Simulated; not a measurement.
Er II, 67 electrons, occupied as [Xe] 4f12 6s1.

Method: scalar-relativistic Kohn-Sham, OLYP, spin-polarised, spherical densities, point nucleus; open shells are filled with parallel spins first (spin-orbit coupling, left out, can overturn this in heavy ions); computed with a radial shooting solver on a logarithmic mesh with Libxc functionals.

Energy parts (eV):
total: -356223.45
kinetic: 386250.99
electron-nucleus: -873855.48
Hartree: 139069.36
exchange-correlation: -7688.31

Orbitals (lengths in bohr, moments of r in powers of bohr; <r^-3> diverges for s and p1/2; r(max) is where P^2 peaks; r(90%) holds 90 % of the orbital's charge):
orbital  occ.  eigenvalue (eV)  r(90%)   <1/r>  <r^-3>   r(max)
1s up       1        -57378.17  0.0369   77.57       -  0.01286
1s down     1        -57378.16  0.0369   77.57       -  0.01286
2s up       1        -9650.407   0.134   18.06       -  0.07323
2s down     1        -9650.368   0.134   18.06       -  0.07323
2p up       3        -8536.623   0.125   16.67   14320  0.05956
2p down     3        -8536.594   0.125   16.67   14320  0.05956
3s up       1        -2168.376   0.330   6.659       -   0.2072
3s down     1        -2167.436   0.330   6.661       -   0.2071
3p up       3        -1829.622   0.336   6.220    3087   0.2039
3p down     3        -1828.680   0.336   6.223    3089   0.2038
3d up       5        -1406.274   0.317   5.898   410.0   0.1663
3d down     5        -1405.554   0.317   5.900   410.4   0.1662
4s up       1        -433.6850   0.730   2.813       -   0.4737
4s down     1        -431.7687   0.730   2.812       -   0.4737
4p up       3        -322.2531   0.784   2.573   697.3   0.4952
4p down     3        -320.3638   0.784   2.572   696.6   0.4952
4d up       5        -173.1668   0.877   2.273   77.77   0.5114
4d down     5        -171.2879   0.878   2.271   77.64   0.5115
4f up       7         -10.6907    1.42   1.660   10.75   0.5081
4f down     5          -9.0130    1.47   1.640   10.55   0.5092
5s up       1         -59.0429    1.80   1.062       -    1.111
5s down     1         -58.0730    1.81   1.055       -    1.115
5p up       3         -33.3429    2.19  0.8795   86.92    1.273
5p down     3         -32.6300    2.20  0.8734   85.18    1.279
5d up       0          -6.6651    4.57  0.4713   2.836    1.946
5d down     0          -6.4421    4.74  0.4547   2.588    1.966
6s up       1          -9.0925    5.30  0.3437       -    3.193
6s down     0          -9.0752    5.32  0.3362       -    3.269
6p up       0          -5.5578    7.12  0.2592   6.557    4.024
6p down     0          -5.6176    6.72  0.2649   6.698    4.082

The highest occupied level is 4f down at -9.013 eV. The configuration is held as typed, so some empty levels lie below it. The density falls to 0.001 e/bohr^3 at r = 4.37 bohr. Spin moment in Bohr magnetons: 3.

Timing: the calculation behind this took 0.41 s of wall time on one thread (processor not recorded).
